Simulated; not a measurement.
A made-up structure of C$_{2}$H$_{4}$OSi, singlet:

```
atom    x (Å)    y (Å)    z (Å)
  O1  -1.2785   0.9062   1.4619
  C2  -0.7484   0.3295   0.1857
  C3   0.6462  -0.2248   0.0393
 Si4   1.1163  -0.9579  -1.8325
  H5  -2.2945   1.2385   1.3300
  H6  -1.5233   0.3298  -0.7595
  H7   1.3662  -0.1939   1.0211
  H8   2.7159  -1.4274  -1.4460
```

It is relaxed with PBE-D4/def2-SVP and then PBE0-D4/def2-TZVP. Atoms count as bonded within 1.22 times the sum of their covalent radii (H–H: 0.88 Å). The end point is not checked to be a true minimum.

(1) Does its bonding change? (Judge from chemistry; the calculation decides.)

Answers

(1) By the calculation: No: no bond forms or breaks.

Where it ends: The first stage lowers the energy by 1.81 eV in 7 steps. It ends as C₂H₄OSi ([OH][CH][CH][SiH]):
```csv
atom,x (Å),y (Å),z (Å)
O1,-1.1414,0.8090,1.3053
C2,-0.6683,0.2943,0.1657
C3,0.5769,-0.2005,0.0352
Si4,0.9966,-0.8551,-1.6360
H5,-2.0486,1.1058,1.1879
H6,-1.3598,0.2942,-0.6786
H7,1.2199,-0.1731,0.9116
H8,2.4248,-1.2746,-1.2911
```

Labels in which every atom is bracketed show which atoms are joined, not bond orders.

For scale, one of the runs: PBE0-D4/def2-TZVP relaxation, 154 basis functions, launched by `dft run in.yaml --threads 2 --pin off --events-out ev --progress --plain --max-ram 4352MiB`. Hardware: 2 CPU threads of an Arm Neoverse V1, shared host. Wall time about 23 s.
